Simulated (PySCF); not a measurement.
cis-PtH2(CNMe)2, C4H8N2Pt (singlet state).
Bonds: Pt1–C4, Pt1–C10, C4–N5, N5–C6, C10–N11, N11–C12. Hydrogens: H2, H3 on Pt1; H7, H8, H9 on C6; H13, H14, H15 on C12.

Theory: PBE0-D3(BJ)/def2-SVP geometry optimisation, gas phase, def2 core potentials past Kr (PySCF).

Question: What internal coordinates does the optimisation give?

Answer: 
| bond | length (bohr) |
| --- | --- |
| Pt1–H2, Pt1–H3 | 3.043 |
| Pt1–C4, Pt1–C10 | 3.737 |
| C4–N5, C10–N11 | 2.212 |
| N5–C6, N11–C12 | 2.651 |
| C6–H7 and 5 like bonds | 2.079 |

Bonds in one row agree within 0.02 bohr and their mean is given. A selection of angles:
| angle | degrees |
| --- | --- |
| H2–Pt1–H3 | 80.5 |
| H2–Pt1–C4 | 168.9 |
| H2–Pt1–C10 | 88.5 |
| C4–Pt1–C10 | 102.6 |
| Pt1–C4–N5 | 175.4 |
| C4–N5–C6 | 176.9 |
| N5–C6–H7 | 110.2 |
| H7–C6–H8 | 108.7 |

Pt1 (platinum bonded to 2 C and 2 H) has angles from 80.5° to 169.0°. The C–N distances run from 1.170 Å (C10–N11) to 1.403 Å (N5–C6), a spread of 0.233 Å. The 7 heavy atoms lie in one plane (0.002 Å rms).

Point group: near C2v, missed by 0.15 Å at most; the miss may be what the optimiser left on a soft mode (Cs holds within 0.08 Å). No frequency check.

Time: 80 s of wall time; peak memory 0.57 GiB. Hardware: Arm Neoverse V2, one thread (shared host). These figures are those of the optimisation.
